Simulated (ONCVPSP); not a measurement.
PBE ONCV dataset for cadmium (Cd), scalar-relativistic all-electron reference.

Cd, optimised norm-conserving Vanderbilt (ONCV), made with ONCVPSP 4.0.1 (PBE, scalar-relativistic). Core [Kr], reference 4d10 5s0.5 (charge +1.5). Waves: 5s: rc 1.90 bohr, ncon 5, nbas 8, qcut 4.1 1/bohr, 2 projectors, debl 3.6 Ha; p scattering state at 0.2 Ha: rc 1.95 bohr, ncon 4, nbas 7, qcut 5.1 1/bohr, 1 projector; 4d: rc 1.65 bohr, ncon 4, nbas 8, qcut 8.4 1/bohr, 1 projector. Local part: polynomial inside 1.45 bohr (lpopt 5, dvloc0 4 Ha). Core correction: Teter function, fcfact 4.5, rcfact 1.75.

All-electron outer shells of the reference configuration (PBE, scalar-relativistic, ld1.x):

```json
{"shell": "4p", "level (eV)": "-80.73", "outermost node (bohr)": "0.43", "outermost maximum (bohr)": "0.84"}
{"shell": "4d", "level (eV)": "-25.35", "outermost node (bohr)": "0.42", "outermost maximum (bohr)": "0.98"}
{"shell": "5s", "level (eV)": "-17.10", "outermost node (bohr)": "1.06", "outermost maximum (bohr)": "2.18"}
```

(1) Does this generation succeed?

## Answers

(1) No. ONCVPSP 4.0.1 stopped with "ERROR pspot: first pseudo wave function has node, program will stop": the optimised pseudo-wave of the first projector has a node, so the radial equation cannot be inverted for a potential. It happened in the s channel.

Timing: the ONCVPSP run behind this lasted 0.37 s of wall time on one thread (processor not recorded).
